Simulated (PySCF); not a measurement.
C$_{3}$H$_{8}$N, charge -1, singlet, geometry from GFN2-xTB (a state made from the parent by changing its charge) (in this run its highest filled SCF level lies above zero, so its values depend strongly on the basis, on diffuse functions most of all); B3LYP/3-21G (PySCF).

Input for PySCF:
```python
from pyscf import gto, scf, dft

mol = gto.Mole()
mol.atom = '''
C 
C  1 1.602335
C  2 1.540235 1 106.591285
N  2 1.373174 3 109.532536 1 -127.359148
H  1 1.094805 2 111.987936 4 179.348826
H  1 1.090111 5 109.080149 2 121.162861
H  1 1.090736 6 108.321950 5 -117.990745
H  2 1.187562 4 116.783792 3 118.927736
H  3 1.093584 2 111.683345 8 52.315345
H  3 1.088756 9 109.184267 2 -120.995370
H  3 1.088292 10 108.129237 9 118.503366
H  4 1.035835 2 108.402432 8 -59.731559
'''
mol.basis = '3-21g'
mol.charge = -1
mol.verbose = 4
mol.build()

mf = dft.RKS(mol)
mf.xc = 'b3lyp'
mf.kernel()
mf.analyze()
```

The log (banner, timings and long lists left out):

```
PySCF version 2.14.0

[INPUT] verbose = 4
[INPUT] num. atoms = 12
[INPUT] num. electrons = 34
[INPUT] charge = -1
[INPUT] spin (= nelec alpha-beta = 2S) = 0
[INPUT] symmetry False subgroup None
[INPUT] Mole.unit = angstrom
[INPUT] Symbol           X                Y                Z      unit          X                Y                Z       unit  Magmom
[INPUT]  1 C      0.000000000000   0.000000000000   0.000000000000 AA    0.000000000000   0.000000000000   0.000000000000 Bohr   0.0
[INPUT]  2 C      1.602335000000   0.000000000000   0.000000000000 AA    3.027974309805   0.000000000000   0.000000000000 Bohr   0.0
[INPUT]  3 C      2.042137703461   0.000000000000   1.476108883942 AA    3.859080968189   0.000000000000   2.789441520688 Bohr   0.0
[INPUT]  4 N      2.223846694509  -1.028652091317  -0.664232581928 AA    4.202461195642  -1.943870730049  -1.255217662856 Bohr   0.0
[INPUT]  5 H     -0.409907429540   0.846510424209   0.560351665420 AA   -0.774612778254   1.599672863344   1.058911181088 Bohr   0.0
[INPUT]  6 H     -0.360914436772  -0.928572481040   0.442533511845 AA   -0.682029439900  -1.754747675974   0.836267138328 Bohr   0.0
[INPUT]  7 H     -0.363774866422   0.054554811014  -1.026838176565 AA   -0.687434868537   0.103093651594  -1.940442927955 Bohr   0.0
[INPUT]  8 H      1.829231468406   1.100202620321  -0.385195652503 AA    3.456746493724   2.079081633936  -0.727914287603 Bohr   0.0
[INPUT]  9 H      1.588633764148   0.824812062956   2.032836108789 AA    3.002082726477   1.558668903225   3.841503501738 Bohr   0.0
[INPUT] 10 H      1.754876785485  -0.943533183793   1.937211826486 AA    3.316236506924  -1.783019306807   3.660799797326 Bohr   0.0
[INPUT] 11 H      3.125470806518   0.087892982899   1.531278519090 AA    5.906283834642   0.166093665951   2.893697021509 Bohr   0.0
[INPUT] 12 H      1.933891062596  -0.998530652959  -1.658200678849 AA    3.654524463050  -1.886949461076  -3.133545142593 Bohr   0.0

nuclear repulsion = 126.467989218188
number of shells = 36
number of NR pGTOs = 84
number of NR cGTOs = 52
basis = 3-21g
ecp = {}

******** <class 'pyscf.dft.rks.RKS'> ********
method = RKS
initial guess = minao
damping factor = 0
level_shift factor = 0
DIIS = <class 'pyscf.scf.diis.CDIIS'>
diis_start_cycle = 1
diis_space = 8
diis_damp = 0
SCF conv_tol = 1e-09
SCF conv_tol_grad = None
SCF max_cycles = 50
direct_scf = True
direct_scf_tol = 1e-13
XC library pyscf.dft.libxc version 7.1.2
    S. Lehtola, C. Steigemann, M. J. T. Oliveira, and M. A. L. Marques,  SoftwareX 7, 1–5 (2018)
XC functionals = b3lyp
    P. J. Stephens, F. J. Devlin, C. F. Chabalowski, and M. J. Frisch,  J. Phys. Chem. 98, 11623 (1994)
radial grids:
    Treutler-Ahlrichs [JCP 102, 346 (1995); DOI:10.1063/1.469408] (M4) radial grids

becke partition: Becke, JCP 88, 2547 (1988); DOI:10.1063/1.454033
pruning grids: <function nwchem_prune>
grids dens level: 3
symmetrized grids: False
atomic radii adjust function: <function treutler_atomic_radii_adjust>
small_rho_cutoff = 0
Set gradient conv threshold to 3.16228e-05
Initial guess from minao.
tot grids = 134720
init E= -172.862629767615
  HOMO = -0.23236018797224  LUMO = 0.049321456836759  gap/eV = 7.66495
cycle= 1 E= -172.684201332792  delta_E= 0.178  |g|= 0.757  |ddm|= 3.11
  HOMO = 0.293147474863575  LUMO = 0.342903897591555  gap/eV = 1.35394
cycle= 2 E= -172.126773223818  delta_E= 0.557  |g|= 1.55  |ddm|= 8.39
  HOMO = 0.109049435468024  LUMO = 0.317081308386148  gap/eV = 5.66084
cycle= 3 E= -172.81799630284  delta_E= -0.691  |g|= 0.264  |ddm|= 7.64
  HOMO = 0.121255178651418  LUMO = 0.298604148085376  gap/eV = 4.82591
cycle= 4 E= -172.836002725565  delta_E= -0.018  |g|= 0.0847  |ddm|= 0.633
  HOMO = 0.123551456511059  LUMO = 0.303439128037668  gap/eV = 4.89499
cycle= 5 E= -172.83777354187  delta_E= -0.00177  |g|= 0.0113  |ddm|= 0.109
  HOMO = 0.121352218852914  LUMO = 0.304355509179567  gap/eV = 4.97977
cycle= 6 E= -172.837826115165  delta_E= -5.26e-05  |g|= 0.00356  |ddm|= 0.0468
  HOMO = 0.121341186880252  LUMO = 0.304423255137644  gap/eV = 4.98192
cycle= 7 E= -172.837829201232  delta_E= -3.09e-06  |g|= 0.00103  |ddm|= 0.00627
  HOMO = 0.121242135075006  LUMO = 0.304396761894711  gap/eV = 4.98389
cycle= 8 E= -172.837829512982  delta_E= -3.12e-07  |g|= 0.000104  |ddm|= 0.00259
  HOMO = 0.121263127118062  LUMO = 0.30439147121838  gap/eV = 4.98318
cycle= 9 E= -172.837829519962  delta_E= -6.98e-09  |g|= 4.48e-05  |ddm|= 0.000764
  HOMO = 0.121265784531707  LUMO = 0.304392373621546  gap/eV = 4.98313
cycle= 10 E= -172.837829520532  delta_E= -5.7e-10  |g|= 1.71e-05  |ddm|= 0.000135
  HOMO = 0.121269883083401  LUMO = 0.304392810922568  gap/eV = 4.98303
Extra cycle  E= -172.837829520482  delta_E= 5.02e-11  |g|= 2.3e-05  |ddm|= 6.85e-05
converged SCF energy = -172.837829520482
**** SCF Summaries ****
Total Energy =                        -172.837829520481705
Nuclear Repulsion Energy =             126.467989218188322
One-electron Energy =                 -490.338283502782417
Two-electron Energy =                  191.032464764112405
Two-electron Coulomb Energy =          217.431413547086436
DFT Exchange-Correlation Energy =      -26.398948782974038
HOMO-LUMO gap [eV] =                     4.983028678544185
**** MO energy ****
MO #1   energy= -13.8627333145855  occ= 2
MO #2   energy= -9.91013637800364  occ= 2
MO #3   energy= -9.89949207016371  occ= 2
MO #4   energy= -9.89558689136618  occ= 2
MO #5   energy= -0.596833939190778 occ= 2
MO #6   energy= -0.486023409923006 occ= 2
MO #7   energy= -0.476394145762204 occ= 2
MO #8   energy= -0.315190419349374 occ= 2
MO #9   energy= -0.240992341003014 occ= 2
MO #10  energy= -0.22150261771042  occ= 2
MO #11  energy= -0.199230506654586 occ= 2
MO #12  energy= -0.184135954759196 occ= 2
MO #13  energy= -0.138883747038841 occ= 2
MO #14  energy= -0.108649467784467 occ= 2
MO #15  energy= -0.105293729796526 occ= 2
MO #16  energy= 0.0619833354599972 occ= 2
MO #17  energy= 0.121269883083401  occ= 2
MO #18  energy= 0.304392810922568  occ= 0
MO #19  energy= 0.353652253420719  occ= 0
MO #20  energy= 0.357425104312924  occ= 0
MO #21  energy= 0.366763838429272  occ= 0
MO #22  energy= 0.388801594138908  occ= 0
MO #23  energy= 0.394660774201271  occ= 0
MO #24  energy= 0.403338081937768  occ= 0
MO #25  energy= 0.429825863437613  occ= 0
 ** Mulliken pop on meta-lowdin orthogonal AOs  **
 ** Mulliken pop  **
 ** Mulliken atomic charges  **
charge of    0C =     -0.32720
charge of    1C =      0.07294
charge of    2C =     -0.28095
charge of    3N =     -0.75600
charge of    4H =      0.03228
charge of    5H =      0.05375
charge of    6H =      0.05381
charge of    7H =     -0.08442
charge of    8H =      0.04319
charge of    9H =      0.06262
charge of   10H =      0.06819
charge of   11H =      0.06180

WARN: System has nonzero charge -1; the dipole moment is origin-dependent.
Location of origin: [0. 0. 0.]

Dipole moment(X, Y, Z, Debye): -9.00988,  2.66632,  0.66913
```
